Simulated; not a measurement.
Results of a calculation; reference values are marked as such.
All-electron atom: Ir II in [Xe] 4f14 5d7 6d1 (not the ground configuration). Code: a radial shooting solver on a logarithmic mesh with Libxc functionals. Model: Dirac Kohn-Sham, LDA (Slater exchange, Perdew-Wang correlation), spin-unpolarised, spherical densities, point nucleus; open shells are shared between the two j in proportion to 2j + 1.

X-ray form factor f0, the Fourier transform of the density (f0(0) = 76):

sin(theta)/lambda (1/angstrom)  f0 (electrons)
0.05                                    74.674
0.1                                     72.044
0.15                                    68.906
0.2                                     65.309
0.25                                    61.546
0.3                                     57.874
0.4                                     51.237
0.5                                     45.644
0.6                                     40.921
0.8                                     33.278
1                                       27.334
1.25                                    21.901
1.5                                     18.344
2                                       14.417

The run behind this took 0.26 s on one thread (processor not recorded).
